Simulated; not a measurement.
`[SiH3][SiH2]CS` + `O=CO` → `O=CO[SiH3]` + `[SiH3]CS`  (cleavage of the Si–Si bond)

Program: an electronic-structure code. Geometries: PBE0-D4/def2-TZVP. ΔE: electronic, gas phase. CBS: MP2 limit from def2 TZ/QZ plus the TZ coupled-cluster correction, frozen cores. This one scheme is used for every species. Functionals use def2-TZVPP. Each species was taken in one conformer, which may not be the lowest.

(1) Is it downhill or uphill in electronic energy at CCSD(T)/CBS, and by how much? (Best estimate.)

(2) What do these levels give: r2SCAN, PBE0, MP2/def2-TZVPP, SCS-MP2/def2-TZVPP, SCS-MP2/def2-QZVPP, MP2/CBS(def2)? (Best estimate.)

Largest T1 diagnostic among the species: 0.016.

Results:

(1) The program gave: Downhill: ΔE = -18.8 kcal/mol.

(2) The calculation gave: r2SCAN -16.9, PBE0 -14.3, MP2/def2-TZVPP -20.4, SCS-MP2/def2-TZVPP -21.5, SCS-MP2/def2-QZVPP -21.6, MP2/CBS(def2) -20.5 kcal/mol.

In def2-TZVPP, CCSD(T) changes the Hartree–Fock value by +5.2 kcal/mol (the triples alone add +0.6 kcal/mol) and MP2 changes it by +3.5 kcal/mol. From PBE to PBE0 (25 % exact exchange), in def2-TZVPP and without D4, ΔE moves by −1.6 kcal/mol.

Wall-clock times of runs on species here (5 to 12 atoms): PBE0-D4/def2-TZVPP single point (4 runs), 1.6 to 3.3 s each on 2 to 4 threads; CCSD(T)/def2-QZVPP single point, 8 min on 2 threads. They ran on various AMD EPYC, Arm Neoverse and Intel Xeon processors. The hosts were shared, and the program was a development build.
